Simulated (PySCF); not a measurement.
Cartesian coordinates (Å):
```xyz
6

O     -0.3127     2.3315    -0.0222
C      0.1084     1.2588    -0.0314
B     -0.7461    -0.8939     0.0690
B      0.5643    -0.1211    -0.0373
H     -1.8012    -1.4143     0.1527
H      1.7095    -0.4368    -0.1117
```
Charge 0, spin multiplicity 1.

Predict the dipole moment, vertical ionisation energy (Delta-SCF) and HOMO from PBE-D3(BJ)/def2-TZVP // r2SCAN-D4/def2-TZVP (PySCF 2.14.0).


```json
{
 "dipole_moment": "1.11 D",
 "vertical ionisation energy (Delta-SCF)": "8.77 eV",
 "HOMO": "-5.57 eV"
}
```
